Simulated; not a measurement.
# Reading a saddle point

A first-order saddle point of CH5BCl2O, singlet, PBE0-D4/def2-TZVP, with one imaginary mode of 1353i cm⁻¹:

B1  (-0.512, 0.162, -0.532)
O2  (0.709, 0.894, -1.093)
Cl3  (-0.838, -1.343, -1.496)
Cl4  (-1.907, 1.258, -0.268)
H5  (0.820, 0.284, 0.005)
C6  (0.159, -0.299, 1.047)
H7  (1.048, 0.421, -1.862)
H8  (1.008, -0.988, 1.137)
H9  (-0.718, -0.899, 1.287)
H10  (0.230, 0.510, 1.775)
(Å)

Basis: def2-TZVPP and def2-QZVPP; cores frozen in the correlated methods. Extrapolation: Hartree–Fock as exp(−7.88 √X), correlation as X^−2.97.

(1) Which contacts change along the imaginary mode, and what lies on either side? (A judgement: the text doesn't fix the answer.)

(2) Which side is lower, and how far does the saddle lie above each? (An estimate is asked for; the value comes from the calculation.)

T1 diagnostic: at most 0.011.

Answers

(1) By the calculation: The step is BHCl₂O ([OH][B]([Cl])[Cl]) + CH₄ → CH₃BCl₂ ([CH3][B]([Cl])[Cl]) + H₂O (still joined by a long B–O bond), with the molecules in contact on both sides. Shortening one way: B1–C6, O2–H5; lengthening the same way: B1–O2, H5–C6.
```csv
pair,one side (Å),saddle (Å),other side (Å)
B1–C6,3.56,1.78,1.57
O2–H5,3.04,1.26,0.97
B1–O2,1.34,1.53,1.68
H5–C6,1.09,1.37,3.23
```

(2) The calculation gives: The side with B1–O2, H5–C6 short is lower by 0.936 eV; the saddle lies 2.502 eV above it and 1.566 eV above the other (CCSD(T) at an estimated basis limit (MP2 extrapolated from triple and quadruple zeta, plus CCSD(T) − MP2 in triple zeta); electronic energies).

Labels in which every atom is bracketed show which atoms are joined, not bond orders.

For scale, one of the runs: CCSD(T)/def2-TZVPP, 247 basis functions, launched by `dft run in.yaml --threads 4 --pin off --events-out ev --progress --plain --max-ram 9574MiB`. Hardware: 4 CPU threads of an Intel Xeon, shared host. Wall time 3.2 min; peak host memory 5.1 GiB.
